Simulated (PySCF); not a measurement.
BrCs, singlet, geometry from GFN2-xTB (such geometries of metal compounds can be far from the true shape) (core potentials on Cs); BLYP/def2-SVP, TDA run with PySCF.

Starting point, a job that works:

PySCF was given this input:
```python
from pyscf import gto, scf, dft, tdscf

mol = gto.M(
    atom='''
Cs   -0.000000   -0.000000   -1.192498
Br    0.000000    0.000000    1.873925
''',
    basis='def2-svp',
    ecp={'Cs': 'def2-svp'},
    charge=0,
    spin=0,
    verbose=4,
)

mf = dft.RKS(mol)
mf.xc = 'blyp'
mf.kernel()
td = mf.TDA()
td.nstates = 5
td.kernel()
td.analyze(verbose=3)
```

It converges to -2594.06915 Eh.

Edit:
```diff
 td = mf.TDA()
-td.nstates = 5
+td.nstate = 5
 td.kernel()
```

Question: What happens when this is run?

Answer: td.nstate is no attribute, so the default of three states ran. The run ends without an error and gives excitation energies of 2.54, 2.54, 2.83 eV, where the correct input gives 2.54, 2.54, 2.83, 3.78, 3.79 eV.

Edit:
```diff
 td.nstates = 5
+td.max_cycle = 1
 td.kernel()
```

Question: Predict the outcome of the edited job.

Answer: td.max_cycle is too small. The run doesn't converge: `TD-SCF states [0, 1, 2, 3, 4] not converged.`.

Edit:
```diff
 mf.kernel()
-td = mf.TDA()
+td = mf.TDDFT_TDA()
 td.nstates = 5
```

Question: What does the program do after this edit?

Answer: The class name is misspelt. The run stops with an error: `AttributeError: 'RKS' object has no attribute 'TDDFT_TDA'`.

Edit:
```diff
 mf.xc = 'blyp'
+mf.max_cycle = 2
 mf.kernel()
```

Question: Predict the outcome of the edited job.

Answer: The response ran on an unconverged SCF. The run doesn't converge: `WARN: Ground state SCF is not converged`.
